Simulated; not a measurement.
A set of 12 reactions (bond dissociation), with CCSD(T)/CBS values in kJ/mol:

```tsv
reaction	ΔE
`[OH][Ge]([F])([F])[SH]` → `[OH][Ge]([F])[F]`• + `[SH]`•	363.9
`[OH][Ge]([F])([F])[SH]` → `[F][Ge]([F])[SH]`• + `[OH]`•	466.5
`O[SiH2][SiH](F)F` → `F[SiH]F`• + `O[SiH2]`•	339.3
`C[SiH](Cl)[SeH]` → Cl• + `C[SiH][SeH]`•	475.7
`C[SiH](Cl)[SeH]` → `[CH3]`• + `Cl[SiH][SeH]`•	395.4
`F[SiH](S)[O][GaH2]` → `[O][GaH2]`• + `F[SiH]S`•	597.1
`O[Si](F)(F)Br` → Br• + `O[Si](F)F`•	447.1
`FC(F)C(F)I` → `F[CH]F`• + `F[CH]I`•	403.6
`[OH][Sb]([F])[SiH3]` → `[OH]`• + `[F][Sb][SiH3]`•	368.1
`FCOC(F)CF` → `F[CH]OCF`• + `[CH2]F`•	416.4
`C[Si](O)(O)S` → `[SH]`• + `C[Si](O)O`•	417.4
`C[Se][Si](F)(F)F` → `[CH3]`• + `F[Si](F)(F)[Se]`•	307.4
```

Gas-phase electronic energies from the program, PBE0-D4/def2-TZVP geometries. CCSD(T)/CBS adds triple-zeta CCSD(T) − MP2 to the extrapolated MP2 energy (def2 sets, frozen cores). This one scheme is used for every species, atoms too. DFT in def2-TZVPP. Open shells (•) are unrestricted, without spin–orbit coupling. Spin–orbit coupling would lower the free atoms: a little for Cl; clearly for Br. Elements past krypton have def2 core potentials. Bonds to Br, Ga, Ge, I, Sb, Se are less sure, by a few kJ/mol each and by 10 to 20 or more in all where they break to atoms, as the def2 sets lack core-valence functions. Scalar relativity is left out up to krypton. One conformer a species, not always the lowest. Close contacts that the SMILES don't draw, and that count in the energies: Ga···S 2.65 Å in `F[SiH](S)[O][GaH2]`.

(1) Give the mean, mean absolute and largest difference (level minus CCSD(T)/CBS, kJ/mol) for: PBE-D4, r2SCAN-D4, PBE0-D4, ωB97M-V, B2PLYP, PBE, r2SCAN, HF/def2-TZVPP, MP2/def2-TZVPP, SCS-MP2/def2-TZVPP, CCSD/def2-TZVPP, HF/CBS(def2), MP2/CBS(def2), CCSD/CBS(def2). (Estimate.)

The largest T1 diagnostic in the set is 0.019, for `[O][GaH2]`• (customary mark 0.045).

CCSD(T)/CBS is a level of theory with its own doubt, and the functionals carry their triple-zeta basis error, so these figures describe this set and don't rank the functionals.

Results:

(1) The program gave:
| level | mean | mean absolute | largest |
| --- | --- | --- | --- |
| PBE-D4 | -21.8 | 22.1 | -45.0 |
| r2SCAN-D4 | -29.7 | 29.7 | -43.4 |
| PBE0-D4 | -20.8 | 20.8 | -34.1 |
| ωB97M-V | -6.5 | 8.5 | -20.9 |
| B2PLYP | -25.7 | 25.7 | -31.8 |
| PBE | -29.8 | 29.8 | -57.9 |
| r2SCAN | -31.7 | 31.7 | -45.6 |
| HF/def2-TZVPP | -128.5 | 128.5 | -171.7 |
| MP2/def2-TZVPP | 6.4 | 9.5 | 27.2 |
| SCS-MP2/def2-TZVPP | -2.1 | 6.8 | -15.0 |
| CCSD/def2-TZVPP | -23.2 | 23.2 | -36.1 |
| HF/CBS(def2) | -129.6 | 129.6 | -168.5 |
| MP2/CBS(def2) | 20.0 | 20.6 | 40.9 |
| CCSD/CBS(def2) | -9.6 | 9.6 | -15.1 |

Wall times of runs on species here (2 to 12 atoms): PBE-D4/def2-TZVPP single point (29 runs), 0.45 to 11 s each on 2 to 4 threads; PBE0-D4/def2-TZVPP single point (29 runs), 0.35 to 10 s each on 2 to 4 threads; B97M-V/def2-TZVPP single point (27 runs), 0.96 to 38 s each on 2 to 4 threads; wB97M-V/def2-TZVPP single point (29 runs), 1.1 to 57 s each on 2 to 4 threads; CCSD(T)/def2-TZVPP single point (29 runs), 1.1 s to 8 min each on 2 to 4 threads, plus one NVIDIA H100 GPU for one of the runs; PBE0-D4/def2-TZVP vibrational analysis (27 runs), 2.7 s to 3 min each on 2 to 4 threads. They ran on various AMD EPYC, Arm Neoverse and Intel Xeon processors (where recorded). Some hosts and some GPUs were shared, and the program was a development build.
